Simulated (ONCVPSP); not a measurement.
Logarithmic derivatives: aluminium, ONCV

Al, optimised norm-conserving Vanderbilt (ONCV), made with ONCVPSP 4.0.1 (PBE, scalar-relativistic). Core [Ne], reference 3s2 (charge +1). Waves: 3s: rc 1.85 bohr, ncon 4, nbas 9, qcut 3.2 1/bohr, 2 projectors, debl 1.2 Ha; p scattering state at 0.28 Ha: rc 1.60 bohr, ncon 5, nbas 10, qcut 5.1 1/bohr, 2 projectors, debl 3.4 Ha; d scattering state at 0.07 Ha: rc 1.55 bohr, ncon 4, nbas 9, qcut 6.2 1/bohr, 1 projector. Local part: polynomial inside 1.05 bohr (lpopt 4, dvloc0 0 Ha). Core correction: none.

The phase is arctan(r·R′/R) of the radial function R(r), unwrapped; energies in Ha, scanned from -2 to 5 Ha. A pole is an energy at which the radial function vanishes at the test radius. The pseudo phase is shifted by a multiple of π to meet the all-electron one at the reference energy, and phase errors are pseudo minus all-electron; the curves can meet again beyond the range given. Levels narrower than the energy grid can be missing from the lists of poles.

| channel | radius (bohr) | reference energy (Ha) | poles, all-electron | poles, pseudo | unbroken range about the reference energy with phases within 0.05 rad | phase error 1 Ha above the reference energy (rad) |
| --- | --- | --- | --- | --- | --- | --- |
| s | 1.88 | -0.54 | 1.63 | 1.61, 3.08 | below 2.4 | -0.000 |
| p | 1.62 | 0.28 | 3.40 | 3.40 | above -1.5 | -0.004 |
| d | 1.57 | 0.07 | 3.12 | 3.25 | below 4.4 | +0.003 |

Note: no bound ghost flagged; GHOST(+) flagged for s at 81.7 eV.

Phases in the p channel:

```json
{"E (Ha)": "-1.98", "all-electron": "1.172", "pseudo": "1.097"}
{"E (Ha)": "-1.80", "all-electron": "1.127", "pseudo": "1.062"}
{"E (Ha)": "-1.62", "all-electron": "1.077", "pseudo": "1.022"}
{"E (Ha)": "-1.44", "all-electron": "1.021", "pseudo": "0.972"}
{"E (Ha)": "-1.26", "all-electron": "0.955", "pseudo": "0.911"}
{"E (Ha)": "-1.08", "all-electron": "0.874", "pseudo": "0.835"}
{"E (Ha)": "-0.90", "all-electron": "0.772", "pseudo": "0.738"}
{"E (Ha)": "-0.72", "all-electron": "0.643", "pseudo": "0.614"}
{"E (Ha)": "-0.54", "all-electron": "0.476", "pseudo": "0.454"}
{"E (Ha)": "-0.36", "all-electron": "0.267", "pseudo": "0.251"}
{"E (Ha)": "-0.18", "all-electron": "0.018", "pseudo": "0.010"}
{"E (Ha)": "0.00", "all-electron": "-0.246", "pseudo": "-0.249"}
{"E (Ha)": "0.18", "all-electron": "-0.495", "pseudo": "-0.495"}
{"E (Ha)": "0.36", "all-electron": "-0.704", "pseudo": "-0.704"}
{"E (Ha)": "0.54", "all-electron": "-0.870", "pseudo": "-0.871"}
{"E (Ha)": "0.72", "all-electron": "-0.998", "pseudo": "-1.000"}
{"E (Ha)": "0.90", "all-electron": "-1.098", "pseudo": "-1.101"}
{"E (Ha)": "1.08", "all-electron": "-1.177", "pseudo": "-1.181"}
{"E (Ha)": "1.26", "all-electron": "-1.241", "pseudo": "-1.245"}
{"E (Ha)": "1.44", "all-electron": "-1.293", "pseudo": "-1.297"}
{"E (Ha)": "1.62", "all-electron": "-1.337", "pseudo": "-1.341"}
{"E (Ha)": "1.80", "all-electron": "-1.374", "pseudo": "-1.377"}
{"E (Ha)": "1.98", "all-electron": "-1.406", "pseudo": "-1.409"}
{"E (Ha)": "2.16", "all-electron": "-1.434", "pseudo": "-1.437"}
{"E (Ha)": "2.34", "all-electron": "-1.459", "pseudo": "-1.462"}
{"E (Ha)": "2.52", "all-electron": "-1.481", "pseudo": "-1.484"}
{"E (Ha)": "2.70", "all-electron": "-1.502", "pseudo": "-1.504"}
{"E (Ha)": "2.88", "all-electron": "-1.521", "pseudo": "-1.523"}
{"E (Ha)": "3.06", "all-electron": "-1.539", "pseudo": "-1.540"}
{"E (Ha)": "3.24", "all-electron": "-1.556", "pseudo": "-1.557"}
{"E (Ha)": "3.42", "all-electron": "-1.573", "pseudo": "-1.573"}
{"E (Ha)": "3.60", "all-electron": "-1.589", "pseudo": "-1.589"}
{"E (Ha)": "3.78", "all-electron": "-1.605", "pseudo": "-1.605"}
{"E (Ha)": "3.96", "all-electron": "-1.620", "pseudo": "-1.621"}
{"E (Ha)": "4.14", "all-electron": "-1.636", "pseudo": "-1.638"}
{"E (Ha)": "4.32", "all-electron": "-1.653", "pseudo": "-1.656"}
{"E (Ha)": "4.50", "all-electron": "-1.670", "pseudo": "-1.676"}
{"E (Ha)": "4.68", "all-electron": "-1.688", "pseudo": "-1.698"}
{"E (Ha)": "4.86", "all-electron": "-1.708", "pseudo": "-1.725"}
```

Time and hardware: the ONCVPSP run behind this needed 3.6 s of wall time on one thread (processor not recorded).
